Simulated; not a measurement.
The gradient vanishes at this geometry of [NbH4]+.

```xyz
5

Nb     0.0000     0.0000     0.0000
H      1.8718     0.0000     0.0000
H      0.0000     1.8718     0.0000
H     -1.8718     0.0000     0.0000
H      0.0000    -1.8718     0.0000
```
Charge +1, spin multiplicity 1.

Problem. Is this stationary point a minimum or a saddle point for PBE-D3(BJ)/def2-TZVP with def2 ECPs, restricted? Give the evidence from the Hessian.

Solution. Saddle of order 4, 6798i, 2239i, 2088i, 2088i cm⁻¹. Vibrational wavenumbers (cm⁻¹): 6798i, 2239i, 2088i, 2088i, 294, 1138, 1138, 1612, 1636. The lowest imaginary mode moves mainly H2, H3, H4, H5. Stepping along it and relaxing lowers the energy by 5.49 eV: the bonds are kept, in a shape that is tetrahedral (that point against this one: H–Nb 1.73 against 1.87 Å; sorted bond angles differing by up to 71°), and the point group is then Td (minimum). The finite-difference Hessian keeps the D3 coordination weights fixed. At the first point: An imaginary wavenumber of thousands of cm⁻¹ is too large for a motion of nuclei on one smooth surface; it usually comes from a determinant near an instability or a crossing of states.
